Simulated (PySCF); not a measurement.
Species: C7H3NSe2.
Numbering: `[CH:1]#[C:2][C:3]([C:4]#[N:5])=[C:6]1[Se:7][CH:8]=[CH:9][Se:10]1` (hydrogens: H11 on C1; H12 on C8; H13 on C9)

Level of theory: PBE0-D3(BJ)/def2-SVP geometry optimisation, gas phase (PySCF).

Q: What internal coordinates does the optimisation give?

A: 
| bond | length (Å) |
| --- | --- |
| C1≡C2 | 1.215 |
| C2–C3 | 1.420 |
| C3–C4 | 1.425 |
| C4≡N5 | 1.162 |
| C3=C6 | 1.378 |
| C6–Se7 | 1.877 |
| Se7–C8 | 1.876 |
| C8=C9 | 1.339 |
| C9–Se10 | 1.875 |
| C6–Se10 | 1.878 |
| C1–H11 | 1.074 |
| C8–H12 | 1.092 |
| C9–H13 | 1.092 |

A selection of angles:
| angle | degrees |
| --- | --- |
| C1–C2–C3 | 178.2 |
| C2–C3–C4 | 119.8 |
| C2–C3–C6 | 121.0 |
| C4–C3–C6 | 119.3 |
| C3–C4–N5 | 177.7 |
| C3–C6–Se7 | 121.5 |
| C3–C6–Se10 | 123.2 |
| Se7–C6–Se10 | 115.3 |
| C6–Se7–C8 | 93.1 |
| Se7–C8–C9 | 119.2 |
| C8–C9–Se10 | 119.3 |
| C6–Se10–C9 | 93.1 |

Torsions: C2–C3–C6–Se7 0° (synperiplanar); C3–C6–Se7–C8 180° (antiperiplanar); C6–Se7–C8–C9 0° (synperiplanar); Se7–C8–C9–Se10 0° (synperiplanar); C8–C9–Se10–C6 0° (synperiplanar); C3–C6–Se10–C9 180° (antiperiplanar).

All 4 C–Se bonds measure 1.875 to 1.878 Å. The 5-membered ring C6–Se7–C8–C9–Se10 has internal angles of 93.1° to 119.3°; it is planar, 0.00 Å rms from its mean plane, widest ring torsion 0°. Of the pairs four or more bonds apart, C1···Se7 is among the closest relative to their van der Waals radii: 3.74 Å, 104 % of the sum of Bondi's values. The 10 heavy atoms lie in one plane (0.003 Å rms). The C–C distances run from 1.215 Å (C1≡C2, drawn triple) to 1.425 Å (C3–C4, drawn single), a spread of 0.210 Å.

Point group: Cs (every atom within 0.08 Å of its image). No frequency check.

The run took about 2.7 min of CPU time (one thread, shared machine). That covers the optimisation of the geometry.
